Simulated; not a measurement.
A set of 12 reactions (ligand exchange), with CCSD(T)/CBS values in kJ/mol:

```csv
reaction,ΔE
`C=NB[SeH]` + NH₃ → `NB[SeH]` + `C=N`,-30.6
`BCC(F)Cl` + `C=C=CN` → `BNC=C=C` + `CC(F)Cl`,-154.4
`C[SiH2][TeH]` + `C=CS` → `C=CS[SiH2]C` + H₂Te,5.1
`COB(N)O[SiH3]` + NH₃ → `COB(N)N` + `O[SiH3]`,43.4
`C=[CH][GaH2]` + `PS` → `S[PH][GaH2]` + `C=C`,-65.8
`B[SiH2]N[SiH3]` + `OC(F)Cl` → `BOC(F)Cl` + `[SiH3]N[SiH3]`,-150.3
`F[Si](F)(F)[SiH2]Cl` + `C=C[SiH](N)Cl` → `C=C[SiH](Cl)N[SiH2]Cl` + `F[SiH](F)F`,-88.3
`CO[Si](O)([SiH3])Cl` + HBr → `O[Si]([SiH3])(Cl)Br` + CH₃OH,12.0
`N[SiH](C=O)CCl` + `[AsH3]` → `N[SiH]([AsH2])C=O` + `CCl`,-32.0
`B[SiH](F)I` + CH₃OH → `B[SiH](F)OC` + HI,-5.8
`BNC[TeH]` + `N[SiH2]CO` → `BN[SiH2]CO` + `NC[TeH]`,26.2
`CC(C)=N[SiH3]` + `OBCl` → `[SiH3]OBCl` + `CC(C)=N`,-58.1
```

Isolated molecules relaxed with PBE0-D4/def2-TZVP; ΔE leaves out vibrations. CCSD(T)/CBS adds triple-zeta CCSD(T) − MP2 to the extrapolated MP2 energy (def2 sets, frozen cores). This one scheme is used for every species. Functionals use def2-TZVPP. B3LYP here is the variant with VWN-RPA as its local correlation; programs differ in this. Elements past krypton have def2 core potentials. For As, Br, Ga, I, Se, Te outer-core shells are correlated without core-valence functions, which leaves a few kJ/mol of doubt a bond. Scalar relativity is left out up to krypton. Each species was taken in one conformer, which may not be the lowest. Close contacts that the SMILES don't draw, and that count in the energies: Ga···S 2.53 Å in `S[PH][GaH2]`; I···B 2.62 Å in `B[SiH](F)I`.

Q: Give the mean, mean absolute and largest difference (level minus CCSD(T)/CBS, kJ/mol) for: PBE-D4, PBE0-D4, B3LYP-D4, ωB97X-V, ωB97M-V, B2PLYP, r2SCAN, HF/def2-TZVPP, SCS-MP2/def2-TZVPP, HF/def2-QZVPP, MP2/def2-QZVPP, SCS-MP2/def2-QZVPP, HF/CBS(def2), MP2/CBS(def2). (An estimate is asked.)

A: the program gave:
```
             level  mean  mean absolute  largest
            PBE-D4   6.0           10.7     28.7
           PBE0-D4   3.8            7.0     17.3
          B3LYP-D4   1.6            4.0      9.9
           ωB97X-V   1.1            4.2    -10.9
           ωB97M-V   0.5            2.3      4.8
            B2PLYP  -0.3            3.4     -8.8
            r2SCAN   2.8            4.9     11.3
     HF/def2-TZVPP  -4.8           12.8    -53.7
SCS-MP2/def2-TZVPP  -2.4            4.9    -12.9
     HF/def2-QZVPP  -4.9           13.5    -54.7
    MP2/def2-QZVPP  -1.0            3.5    -11.4
SCS-MP2/def2-QZVPP  -2.0            3.6    -10.1
      HF/CBS(def2)  -4.9           13.6    -54.9
     MP2/CBS(def2)  -0.7            4.2     11.2
```

The largest T1 diagnostic in the set is 0.014, for `S[PH][GaH2]` (customary mark 0.02).

CCSD(T)/CBS is a level of theory with its own doubt, and the functionals carry their triple-zeta basis error, so these figures describe this set and don't rank the functionals.

Wall-clock times of runs on species here (2 to 14 atoms): PBE-D4/def2-TZVPP single point (46 runs), 0.3 to 11 s each on 2 to 4 threads, plus one NVIDIA H100 GPU for 4 of the runs; B3LYP-D4/def2-TZVPP single point (46 runs), 0.35 to 15 s each on 2 to 4 threads, plus one NVIDIA H100 GPU for 4 of the runs; B97M-V/def2-TZVPP single point (38 runs), 0.9 to 20 s each on 2 to 4 threads; MP2/def2-QZVPP single point (32 runs), 4.3 to 62 s each on 2 to 4 threads, plus one NVIDIA H100 GPU for 4 of the runs; PBE0-D4/def2-TZVP relaxation (46 runs), 1.4 s to 1.7 min each on 2 to 4 threads, plus one NVIDIA H100 GPU for 4 of the runs; PBE0-D4/def2-TZVP vibrational analysis (38 runs), 1.5 s to 4.8 min each on 2 to 4 threads. They ran on various AMD EPYC, Arm Neoverse and Intel Xeon processors (where recorded). Some hosts and some GPUs were shared, so the times are rough. The program was a development build.
